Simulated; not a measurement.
Correlation energies from several functionals, in hartree. Species: Ge4+ [Ar] 3d10; Ac3+ [Rn]; Mg [Ne] 3s2. Calculated with a radial shooting solver on a logarithmic mesh with Libxc functionals: non-relativistic Kohn-Sham, r2SCAN, spin-polarised, spherical densities, point nucleus; meta-GGA in the generalised Kohn-Sham scheme. Every spin shell is full or empty, so the densities are truly spherical. Functionals are evaluated on that one density, not self-consistently.

| functional | Ge4+ | Ac3+ | Mg |
|---|---|---|---|
| PW92 | -2.6730 | -9.1862 | -0.88776 |
| Wigner | -1.5134 | -4.6734 | -0.60467 |
| PBE | -1.4111 | -5.4278 | -0.41023 |
| PBEsol | -1.6102 | -6.0665 | -0.48420 |
| P86 | -1.5989 | -6.0993 | -0.46405 |
| PW91 | -1.5351 | -5.8230 | -0.44964 |
| revTPSS | -1.4323 | -5.4680 | -0.42793 |
| B95 | -1.7081 | -6.7827 | -0.46950 |

Cost: 3 timed runs behind this took 0.2 to 0.4 s of wall time each, on one thread (processor not recorded).
